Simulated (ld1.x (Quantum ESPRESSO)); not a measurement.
# Building the PAW potential for ruthenium (Ru) (PBEsol, fully relativistic).

Ru (Z = 44), PAW, made with ld1.x (Quantum ESPRESSO) 7.5 (PBEsol, fully relativistic). Core [Ar] 3d10, reference 4s2 4p6 4d6 5s2 5p0. Waves: 4s (bound): rcut 0.40, rcutus 0.45 bohr; 5s (bound): rcut 0.40, rcutus 0.45 bohr; 4p (bound): rcut 1.50, rcutus 1.60 bohr; 5p (bound, empty): rcut 1.50, rcutus 1.60 bohr; 4d (bound): rcut 1.00, rcutus 1.30 bohr; 4d channel at -0.25 Ry: rcut 1.00, rcutus 1.30 bohr. Local part: all-electron potential smoothed inside 0.35 bohr (lloc = -1). Core correction: a·sin(br)/r model core inside 0.30 bohr. Augmentation charge: PSQ, radius 0.35 bohr.

Open shells are filled in proportion to 2j + 1 (rel_dist='average').

All-electron outer shells of the reference configuration (PBEsol, scalar-relativistic, ld1.x):

```csv
shell,level (eV),outermost node (bohr),outermost maximum (bohr)
3p,-450.53,0.16,0.36
3d,-276.73,–,0.30
4s,-79.64,0.48,0.91
4p,-49.55,0.49,0.98
4d,-7.68,0.48,1.20
5s,-5.23,1.23,2.63
5p,-1.33,1.39,3.55
```

Task: Is a potential produced?

Result: No. ld1.x (Quantum ESPRESSO) 7.5 stopped with "compute_chi: chi too large beyond r_c": the function χ = (ε − T − V_loc)φ does not vanish beyond the cutoff radius. The 4s radius of 0.45 bohr lies inside the outermost node of the all-electron wave at 0.48 bohr.

Cost: the calculation behind this lasted 0.18 s of wall time on one thread (processor not recorded).
